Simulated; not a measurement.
All-electron atom: Ra4+ in [Xe] 4f14 5d9.5 6s2 6p4.5 (fractional occupations, a model configuration). All-electron calculation, Dirac Kohn-Sham, LDA (Slater exchange, Perdew-Wang correlation), spin-unpolarised, spherical densities, point nucleus; open shells fill j = l - 1/2 first. Program: a radial shooting solver on a logarithmic mesh with Libxc functionals.

Radial electron density D(r) = 4 pi r^2 rho(r):

```
   r/bohr * D(r) (the largest magnitude, 168, reaches the edge; | marks zero)
0.0005686 |  *
0.0007645 |   *
 0.001028 |     *
 0.001382 |        *
 0.001858 |            *
 0.002478 |                  *
 0.003332 |                        *
 0.004479 |                               *
 0.006022 |                                      *
 0.008096 |                                          *
  0.01089 |                                          *
  0.01464 |                                       *
  0.01968 |                                      *
  0.02645 |                                          *
  0.03528 |                                                  *
  0.04744 |                                                      *
  0.06378 |                                               *
  0.08575 |                                            *
   0.1153 |                                                   *
    0.155 |                                              *
   0.2084 |                               *
   0.2802 |                                   *
   0.3767 |                                *
   0.5024 |                *
   0.6755 |          *
   0.9082 |       *
    1.221 |   *
    1.642 | *
    2.207 |*
    2.967 *
     3.99 *
    5.364 *
```

D(r) has 4 maxima, at r = 0.00958, 0.0449, 0.125, 0.313 bohr, and minima at 0.0192, 0.0792, 0.224 bohr, inside which lie 2.05, 10.93, 30.15 electrons.

Time and hardware: the calculation behind this took 0.31 s (wall time) on one thread (processor not recorded).
